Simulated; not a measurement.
Results of a calculation; reference values are marked as such.
Effect of the nuclear size on neutral dubnium, [Rn] 5f14 6d3 7s2. Code: a radial shooting solver on a logarithmic mesh with Libxc functionals. Model: Dirac Kohn-Sham, relativistic LDA (MacDonald-Vosko exchange, VWN5 correlation), spin-unpolarised, spherical densities, finite nucleus; open shells fill j = l - 1/2 first; Fermi nuclear charge, rms radius 5.96 fm. The rms radius is varied about that value; shifts are against it.

rms radius (fm) = 5.2507: total energy shift (eV) -290; density at nucleus (e/bohr^3) 2.03e+07; 1s1/2 shift (meV) -106000; 2s1/2 shift (meV) -20700; 6s1/2 shift (meV) -81.5; 6p1/2 shift (meV) -4.45; 7s1/2 shift (meV) -6.10; 6d3/2 shift (meV) 3.89; 7p1/2 (empty) shift (meV) 1.08
rms radius (fm) = 5.7453: total energy shift (eV) -88.6; density at nucleus (e/bohr^3) 1.892e+07; 1s1/2 shift (meV) -32400; 2s1/2 shift (meV) -6330; 6s1/2 shift (meV) -24.9; 6p1/2 shift (meV) -1.37; 7s1/2 shift (meV) -1.86; 6d3/2 shift (meV) 1.19; 7p1/2 (empty) shift (meV) 0.330
rms radius (fm) = 5.9599: total energy shift (eV) 0; density at nucleus (e/bohr^3) 1.839e+07; 1s1/2 shift (meV) 0.000; 2s1/2 shift (meV) 0.000; 6s1/2 shift (meV) 0.000; 6p1/2 shift (meV) 0.000; 7s1/2 shift (meV) 0.000; 6d3/2 shift (meV) 0.000; 7p1/2 (empty) shift (meV) 0.000
rms radius (fm) = 6.3115: total energy shift (eV) 147; density at nucleus (e/bohr^3) 1.758e+07; 1s1/2 shift (meV) 53700; 2s1/2 shift (meV) 10500; 6s1/2 shift (meV) 41.2; 6p1/2 shift (meV) 2.28; 7s1/2 shift (meV) 3.08; 6d3/2 shift (meV) -1.97; 7p1/2 (empty) shift (meV) -0.546
rms radius (fm) = 6.6632: total energy shift (eV) 295; density at nucleus (e/bohr^3) 1.685e+07; 1s1/2 shift (meV) 108000; 2s1/2 shift (meV) 21100; 6s1/2 shift (meV) 82.9; 6p1/2 shift (meV) 4.60; 7s1/2 shift (meV) 6.20; 6d3/2 shift (meV) -3.96; 7p1/2 (empty) shift (meV) -1.10

Slopes of the eigenvalues against <r^2> in GHz/fm^2, as finite differences over the two radii next to the reference (eigenvalue slopes, not the field-shift constants of lines): 1s1/2 3050000, 2s1/2 595000, 6s1/2 2340, 6p1/2 129, 7s1/2 175, 6d3/2 -112, 7p1/2 (empty) -31.0.

Run times: 5 timed runs behind this needed 0.25 to 0.26 s of wall time each (median 0.25 s), on one thread (processor not recorded).
